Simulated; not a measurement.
`[SiH3][SiH2][GeH2][GeH2][SiH2][GeH3]` + `C#C[SiH2]S` → `C#C[SiH2]S[SiH3]` + `[SiH3][GeH2][GeH2][SiH2][GeH3]`  (cleavage of the Si–Si bond)

Isolated molecules relaxed with PBE0-D4/def2-TZVP; ΔE leaves out vibrations. CCSD(T)/CBS adds triple-zeta CCSD(T) − MP2 to the extrapolated MP2 energy (def2 sets, frozen cores). Functionals use def2-TZVPP. For Ge outer-core shells are correlated without core-valence functions, which leaves a few kJ/mol of doubt a bond. Scalar relativity is left out up to krypton. Each species was taken in one conformer, which may not be the lowest.

CCSD(T)/CBS gives -0.57 eV.

(1) Another level gave -0.64 eV. Which?
A. r2SCAN/def2-TZVPP
B. PBE0/def2-TZVPP
C. PBE-D4/def2-TZVPP
D. SCS-MP2/def2-TZVPP

Largest T1 diagnostic among the species: 0.013.

## Answers

(1) D. SCS-MP2/def2-TZVPP -0.64, r2SCAN -0.56, PBE-D4 -0.46, PBE0 -0.51 eV.

From PBE to PBE0 (25 % exact exchange), in def2-TZVPP and without D4, ΔE moves by −0.04 eV. In def2-TZVPP, CCSD(T) changes the Hartree–Fock value by +0.14 eV (the triples alone add +0.01 eV) and MP2 changes it by +0.04 eV.

CCSD(T)/CBS has its own doubt, a few kJ/mol and more with outer-core shells, so smaller differences from it don't rank the levels.

Wall-clock times of runs on species here (8 to 20 atoms): PBE-D4/def2-TZVPP single point (4 runs), 2 to 3.1 s each on 2 to 6 threads, plus one NVIDIA H100 GPU for 2 of the runs; PBE0-D4/def2-TZVP vibrational analysis, 2 min on 2 threads. They ran on Arm Neoverse V1 or Arm Neoverse V2 (where recorded). Some hosts and some GPUs were shared, and the program was a development build.
